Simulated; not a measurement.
Results of a calculation; reference values are marked as such.
All-electron atom: Cn I in [Rn] 5f14 6d10 7s2 (a chosen configuration; the ground configuration is not known). Code: a radial shooting solver on a logarithmic mesh with Libxc functionals. Model: non-relativistic Kohn-Sham, exchange-only B88, spin-polarised, spherical densities, point nucleus; relativity is left out, which matters for an element this heavy.

Unscreened Slater integrals over Kohn-Sham orbitals (eV). They are taken over the spin-up orbitals.

| integral | value |
|---|---|
| F0(7s,7s) | 7.1058 |
| F0(7s,6d) | 8.7458 |
| G2(7s,6d) | 1.3593 |
| F0(7s,6p) | 9.0084 |
| G1(7s,6p) | 0.44139 |
| F0(7s,6s) | 9.0653 |
| G0(7s,6s) | 0.27491 |
| F0(6d,6d) | 14.745 |
| F2(6d,6d) | 7.7900 |
| F4(6d,6d) | 5.2095 |
| F0(6d,6p) | 16.561 |
| F2(6d,6p) | 8.4826 |
| G1(6d,6p) | 10.260 |
| G3(6d,6p) | 6.4331 |
| F0(6d,6s) | 17.001 |
| G2(6d,6s) | 7.3704 |
| F0(6p,6p) | 19.359 |
| F2(6p,6p) | 10.632 |
| F0(6p,6s) | 20.123 |
| G1(6p,6s) | 14.016 |
| F0(6s,6s) | 21.009 |

Timing: the calculation behind this took 0.41 s (wall time) on one thread (processor not recorded).
